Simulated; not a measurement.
Reaction (atomization): `C#CB(C)CCl` → B• + 4 C• + Cl• + 6 H•

Calculated with an electronic-structure code (gas phase, PBE0-D4/def2-TZVP geometries, no zero-point term in ΔE). CCSD(T)/CBS is the MP2 limit (def2-TZVPP, def2-QZVPP) plus CCSD(T) − MP2 in def2-TZVPP, frozen cores. This one scheme is used for every species, atoms too. DFT in def2-TZVPP. B3LYP here is the variant with VWN-RPA as its local correlation; programs differ in this. No spin–orbit coupling; open shells (•) take unrestricted orbitals. Spin–orbit coupling would lower the free atoms: a little for B, C, Cl. Each species was taken in one conformer, which may not be the lowest.

```tsv
level	ΔE (kJ/mol)	difference from CCSD(T)/CBS
r2SCAN-D4	4958.7	49.7
r2SCAN	4951.9	42.9
PBE0	4959.2	50.2
B3LYP	4889.6	-19.4
HF/def2-TZVPP	3695.5	-1213.5
MP2/def2-TZVPP	4912.6	3.6
CCSD/def2-TZVPP	4715.4	-193.6
HF/def2-QZVPP	3698.9	-1210.1
HF/CBS(def2)	3699.5	-1209.5
MP2/CBS(def2)	5025.2	116.2
CCSD(T)/CBS	4909.0	0
```

Largest T1 diagnostic among the species: 0.014.

The D4 term adds +41.9 kJ/mol with B3LYP and +22.3 kJ/mol with PBE0; it sums over pairs of atoms, weighted by their polarisabilities, and B3LYP, whose exchange is more repulsive, gets the larger term. From PBE to PBE0 (25 % exact exchange), in def2-TZVPP and without D4, ΔE moves by −82.5 kJ/mol: exact exchange takes away binding that semilocal exchange gives to molecules.

For atomizations the MP2-based limit and the directly extrapolated one differ by several kJ/mol either way, and by 10 to 25 for some Ge, Se and Sn compounds, so smaller differences from it don't rank the levels.

Wall-clock times of runs on species here (12 atoms): PBE0-D4/def2-TZVPP single point, 4.1 s; r2SCAN-D4/def2-TZVPP single point, 7 s; MP2/def2-QZVPP single point, 34 s; PBE0-D4/def2-TZVP relaxation, 39 s; CCSD(T)/def2-TZVPP single point, 4.9 min. They ran on 4 threads of Arm Neoverse V1. The hosts were shared with other jobs. The program was a development build.
